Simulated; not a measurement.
A set of 12 reactions (hydrolysis), with CCSD(T)/CBS values in kJ/mol:

| reaction | ΔE |
| --- | --- |
| `[NH2][Y]([NH2])[F]` + H₂O → `[NH2][Y]([NH2])[OH]` + H–F | 57.6 |
| `C#CB[SiH2][SeH]` + H₂O → `O[SiH2][SeH]` + `BC#C` | -98.2 |
| `C[NH][SnH2][CH]=O` + H₂O → `O=[CH][SnH2][OH]` + CH₃NH₂ | -22.8 |
| `[OH][GeH]([F])[GeH3]` + H₂O → `[OH][GeH]([OH])[GeH3]` + H–F | 35.3 |
| `[SH][InH][SH]` + H₂O → `[OH][InH][SH]` + H₂S | 62.2 |
| `C=[C](O)[GaH2]` + H₂O → `C=C(O)O` + `[GaH3]` | 46.7 |
| `BC1(C)CC1` + H₂O → `CC1(O)CC1` + BH₃ | 106.8 |
| `C=C(F)Br` + H₂O → `C=C(O)Br` + H–F | -16.4 |
| `[F][GaH][SH]` + H₂O → `[OH][GaH][SH]` + H–F | 26.9 |
| `[F][Ga]([F])[I]` + H₂O → `[OH][Ga]([F])[F]` + HI | 75.9 |
| `CO[SiH](F)S[SiH2]Cl` + H₂O → `O[SiH](F)S[SiH2]Cl` + CH₃OH | 4.0 |
| `C[CH](C)[MgH]` + H₂O → `[OH][MgH]` + `CCC` | -170.8 |

Isolated molecules relaxed with PBE0-D4/def2-TZVP; ΔE leaves out vibrations. CBS: MP2 limit from def2 TZ/QZ plus the TZ coupled-cluster correction, frozen cores. This one scheme is used for every species. Functionals use def2-TZVPP. B3LYP here is the variant with VWN-RPA as its local correlation; programs differ in this. def2 core potentials past Kr. For Br, Ga, Ge, I, In, Mg, Se, Sn, Y outer-core shells are correlated without core-valence functions, which leaves a few kJ/mol of doubt a bond. Scalar relativity is left out up to krypton. One conformer a species, not always the lowest. Close contacts that the SMILES don't draw, and that count in the energies: Se···B 2.28 Å in `C#CB[SiH2][SeH]`.

(1) Give the mean, mean absolute and largest difference (level minus CCSD(T)/CBS, kJ/mol) for: PBE-D4, r2SCAN-D4, ωB97X-V, ωB97M-V, B2PLYP, PBE0, B3LYP, HF/def2-TZVPP, SCS-MP2/def2-TZVPP, CCSD/def2-TZVPP, CCSD(T)/def2-TZVPP, SCS-MP2/def2-QZVPP, HF/CBS(def2), CCSD/CBS(def2). (Estimate.)

The largest T1 diagnostic in the set is 0.016, for `O=[CH][SnH2][OH]` (customary mark 0.02).

CCSD(T)/CBS is a level of theory with its own doubt, and the functionals carry their triple-zeta basis error, so these figures describe this set and don't rank the functionals.

## Answers

(1) The calculation gave: 
```csv
level,mean,mean absolute,largest
PBE-D4,3.1,7.6,32.4
r2SCAN-D4,-1.6,6.8,-23.4
ωB97X-V,-4.4,8.5,-25.3
ωB97M-V,-2.7,6.1,-21.7
B2PLYP,-4.5,7.4,-16.3
PBE0,-0.1,7.3,-24.8
B3LYP,-5.1,10.9,-22.9
HF/def2-TZVPP,-12.8,19.3,-78.3
SCS-MP2/def2-TZVPP,-4.2,4.5,-10.5
CCSD/def2-TZVPP,-4.0,4.7,-12.6
CCSD(T)/def2-TZVPP,-2.2,3.3,-10.1
SCS-MP2/def2-QZVPP,-3.0,3.5,-11.2
HF/CBS(def2),-12.5,20.1,-80.2
CCSD/CBS(def2),-1.7,2.6,-11.6
```

Wall-clock times of runs on species here (2 to 14 atoms): PBE-D4/def2-TZVPP single point (34 runs), 0.2 to 15 s each on 2 to 4 threads, plus one NVIDIA H100 GPU for 2 of the runs; B97M-V/def2-TZVPP single point (27 runs), 0.45 to 36 s each on 2 to 4 threads; MP2/def2-QZVPP single point (22 runs), 4.9 s to 19 min each on 2 to 4 threads, plus one NVIDIA H100 GPU for 3 of the runs; PBE0-D4/def2-TZVP vibrational analysis (25 runs), 0.8 s to 5.2 min each on 2 to 4 threads. They ran on various AMD EPYC, Arm Neoverse and Intel Xeon processors (where recorded). Some hosts and some GPUs were shared, and the program was a development build.
